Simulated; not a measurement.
Results of a calculation; reference values are marked as such.
The manganese ion Mn4+, configuration [Ne] 3s2 3p4 3d3 4f2 (not the ground configuration). Code: a radial shooting solver on a logarithmic mesh with Libxc functionals. Model: Dirac Kohn-Sham, PBE, spin-unpolarised, spherical densities, finite nucleus; open shells fill j = l - 1/2 first; Fermi nuclear charge, rms radius 3.7057 fm.

Normalised radial functions P(r) = r R(r) (large component), r in bohr:

r          3d5/2   4f5/2
0.003444  0.0000  0.0000
0.003946  0.0000  0.0000
0.004521  0.0000  0.0000
0.005179  0.0000  0.0000
0.005934  0.0000  0.0000
0.006798  0.0000  0.0000
0.007788  0.0001  0.0000
0.008852  0.0001  0.0000
0.01014   0.0002  0.0000
0.01162   0.0002  0.0000
0.01331   0.0004  0.0000
0.01525   0.0005  0.0000
0.01747   0.0008  0.0000
0.02002   0.0011  0.0000
0.02275   0.0016  0.0000
0.02607   0.0024  0.0000
0.02986   0.0035  0.0000
0.03421   0.0051  0.0000
0.0392    0.0073  0.0000
0.04491   0.0105  0.0000
0.05145   0.0150  0.0000
0.05848   0.0209  0.0001
0.067     0.0295  0.0001
0.07676   0.0413  0.0001
0.08794   0.0573  0.0002
0.1007    0.0787  0.0004
0.1154    0.1069  0.0006
0.1322    0.1434  0.0009
0.1503    0.1868  0.0014
0.1722    0.2438  0.0023
0.1973    0.3131  0.0035
0.226     0.3950  0.0053
0.259     0.4887  0.0080
0.2967    0.5920  0.0120
0.3399    0.7010  0.0176
0.3863    0.8034  0.0251
0.4426    0.9050  0.0359
0.5071    0.9909  0.0507
0.5809    1.0515  0.0705
0.6656    1.0772  0.0963
0.7625    1.0613  0.1292
0.8736    1.0018  0.1699
0.9929    0.9093  0.2160
1.138     0.7806  0.2731
1.303     0.6335  0.3375
1.493     0.4830  0.4068
1.711     0.3432  0.4765
1.96      0.2251  0.5401
2.245     0.1354  0.5913
2.552     0.0767  0.6175
2.924     0.0374  0.6104
3.35      0.0159  0.5613
3.838     0.0058  0.4741
4.397     0.0018  0.3644
5.037     0.0004  0.2528
5.771     0.0001  0.1560
6.559     0.0000  0.0872
7.515     0.0000  0.0403
8.61      0.0000  0.0155
9.864     0.0000  0.0049

3d5/2 (empty): eigenvalue -86.297 eV, 0 radial nodes, <r> = 0.867 bohr, 90 % of the charge inside 1.39 bohr. 4f5/2: eigenvalue -21.181 eV, 0 radial nodes, <r> = 3.00 bohr, 90 % of the charge inside 4.45 bohr.

Run time: the calculation behind this took 0.09 s (wall time) on one thread (processor not recorded).
